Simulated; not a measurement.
Stretching the Se3–H4 bond in H2SeZn (SMILES [ZnH][SeH]) (multiplicity 1 held, fragments rigid). Energies count from the point at 1.474 Å.
Geometry at that point (charge 0, multiplicity 1):
```xyz
4

Zn    -0.70919    -0.50984    -0.82880
H     -1.61369    -1.16460    -1.88282
Se     0.65396     0.50525     0.74073
H      0.65501    -0.71868     1.56184
```

Restricted levels (R-, RO-) in cc, def2 and unpolarised 6-31G sets keep to the state of the molecule at rest. Active spaces are followed from a long bond inwards. Levels need not reach the same state.

Correlated levels freeze the cores. Filled d and f shells under p-block atoms count as core.

The values were computed with an electronic-structure code (Gaussian orbitals). Values without a source in brackets are computed.

R-PBE/def2-TZVPP gives 114.61 kcal/mol for the energy at R = 4.716 Å.

### Question
Where do these levels fall relative to PBE: R-r2SCAN/def2-TZVPP, R-B3LYP/def2-TZVPP, R-wB97X-V/def2-TZVPP, R-MP2/def2-TZVPP, R-CCSD(T)/def2-TZVPP, SC-NEVPT2 on CASSCF(4,3)/def2-TZVPP, FIC-MRCISD+Q on CASSCF(4,3)/def2-TZVPP.

### Answer
R-r2SCAN/def2-TZVPP 9.07; R-B3LYP/def2-TZVPP 10.05; R-wB97X-V/def2-TZVPP 42.95; R-MP2/def2-TZVPP -9.62; R-CCSD(T)/def2-TZVPP -41.93; SC-NEVPT2 on CASSCF(4,3)/def2-TZVPP -35.16; FIC-MRCISD+Q on CASSCF(4,3)/def2-TZVPP -32.33 kcal/mol. 3 of 7 lie above PBE; the widest gap is to R-wB97X-V/def2-TZVPP. Restricted CCSD(T) breaks down on a bond stretched this far, and here it falls below both multireference levels: its value is a failure of the method, not the bond's true energy.

Doubts at one or more of the structures used: a restricted determinant that unrestricted orbitals would lower (R-PBE/def2-TZVPP, R-r2SCAN/def2-TZVPP, R-B3LYP/def2-TZVPP, R-wB97X-V/def2-TZVPP, R-MP2/def2-TZVPP, R-CCSD(T)/def2-TZVPP); other coupled-cluster roots lie near (R-CCSD(T)/def2-TZVPP); active orbitals that take no part (SC-NEVPT2 on CASSCF(4,3)/def2-TZVPP, FIC-MRCISD+Q on CASSCF(4,3)/def2-TZVPP).

The program is a first-principles code.
